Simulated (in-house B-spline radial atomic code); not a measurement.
## wB97X excitations of Ac+

Method: wB97X. Computed with a B-spline radial code for spherical atoms: linear response of the closed shell [Rn] 7s2 with the functional's adiabatic kernel; scalar-relativistic (spin-free one-electron X2C), finite nucleus, no spin-orbit coupling, no double excitations, S, P, D and F terms only; shells from n = 5 respond.

Spin-orbit coupling is strong here, so these LS terms don't match observed levels.

Command:
```bash
python run_td.py task.json out
```
Settings (radii: box in bohr, nucleus in fm):
```
Z                        89
electrons                88
configuration            [Rn] 7s2
hamiltonian              x2c
method                   wb97x
box_radius               41.61
rms_radius               5.66974
intervals                73
```

Time taken, with all properties: 5.3 s on 1 thread of Arm Neoverse N1, on a shared host.

The lowest states, in the order of their Tamm-Dancoff energies; the method's threshold (minus the highest occupied level) is 11.513 eV. Labels give the largest channel, * marks a mixed state, and oscillator strengths are full-response dipole values. Measured ¹D terms are left out, since they can mix with doubly excited terms. Semilocal kernels can invert the small singlet-triplet splittings of Rydberg terms. Energies in eV:

```tsv
state	full response	Tamm-Dancoff	oscillator strength	measured (J-weighted term)
7s → 6d 3D	1.038	1.061	-	0.765
7s → 6d 1D	?	?	-	-
7s → 5f 3F	3.300	3.310	-	-
7s → 5f 1F	?	?	-	?
7s → 7p 3P	3.726	3.753	-	3.027
7s → 7p 1P	4.377	4.554	2.3	-
7s → 8s 3S	6.502	6.520	-	-
7s → 8s 1S	6.708	6.732	-	-
7s → 7d 1D	7.199	7.213	-	-
7s → 7d 3D	7.334	7.356	-	-
7s → 8p 3P	7.537	7.546	-	-
7s → 8p 1P	7.892	7.923	0.0467	-
7s → 6f 1F	8.237	8.246	-	-
7s → 6f 3F	8.267	8.284	-	-
7s → 9s 3S	8.628	8.633	-	-
7s → 9s 1S	8.627	8.635	-	-
```

(1) Where does 7s → 6d 1D lie?

(2) Where does 7s → 5f 1F lie?

(3) How large is the singlet-triplet splitting of 7s → 6d (D terms) in Tamm-Dancoff?

(4) What polarisabilities and dispersion coefficient does the method give?

Answers

(1) At 1.475 eV in full response, 1.630 eV in Tamm-Dancoff.

(2) At 3.438 eV in full response, 3.445 eV in Tamm-Dancoff; measured 3.705 eV.

(3) 0.569 eV, from the unrounded values.

(4) Dipole 99.74 bohr³, quadrupole 2317 bohr⁵, C6 1426 hartree·bohr⁶ for two such species.
